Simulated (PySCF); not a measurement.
Isomers of C7H9N, from PBE0-D3(BJ)/def2-SVP geometry optimisation, gas phase (PySCF). One conformer each, no zero-point energy, no frequencies.

Question: Which is lowest in electronic energy at this level?
A. `Cc1ccc(N)cc1` (p-toluidine): A = 5478, B = 1453, C = 1158 MHz, dipole 1.63 D
B. `[NH2:1][CH2:2][c:3]1[cH:4][cH:5][cH:6][cH:7][cH:8]1` with H–N1–C2–C3 58° and -57°, N1–C2–C3–C4 -88°: A = 4592, B = 1468, C = 1214 MHz, dipole 1.19 D
C. `[CH3:1][CH2:2][c:3]1[cH:4][cH:5][cH:6][cH:7][n:8]1` with C1–C2–C3–C4 -119°: A = 4746, B = 1535, C = 1246 MHz, dipole 1.72 D
D. `[CH2:1]=[C:2]([CH3:3])[n:4]1[cH:5][cH:6][cH:7][cH:8]1` with C1–C2–N4–C5 -178°: A = 4675, B = 1672, C = 1241 MHz, dipole 1.44 D

Answer: A. That is p-toluidine, `Cc1ccc(N)cc1`, 5.5 kcal/mol below the next.

| SMILES | mapped SMILES | E (Eh) | relative (kcal/mol) | relative (kJ/mol) | dipole (D) |
| --- | --- | --- | --- | --- | --- |
| Cc1ccc(N)cc1 | [CH3:1][c:2]1[cH:3][cH:4][c:5]([NH2:6])[cH:7][cH:8]1 | -326.31613 | 0.0 | 0.0 | 1.63 |
| CCc1ccccn1 | [CH3:1][CH2:2][c:3]1[cH:4][cH:5][cH:6][cH:7][n:8]1 | -326.30734 | 5.5 | 23.1 | 1.72 |
| NCc1ccccc1 | [NH2:1][CH2:2][c:3]1[cH:4][cH:5][cH:6][cH:7][cH:8]1 | -326.30105 | 9.5 | 39.6 | 1.19 |
| C=C(C)n1cccc1 | [CH2:1]=[C:2]([CH3:3])[n:4]1[cH:5][cH:6][cH:7][cH:8]1 | -326.27489 | 25.9 | 108.3 | 1.44 |

As drawn, the lowest has an N–H bond, which the highest lacks; the highest has a C=C bond outside aromatic rings, which the lowest lacks.

Timing: 4 timed runs behind this (PBE0-D3(BJ)/def2-SVP geometry optimisation; inputs of 17 atoms) took 36 s to 1.9 min of wall time each, on one thread (processor not recorded).
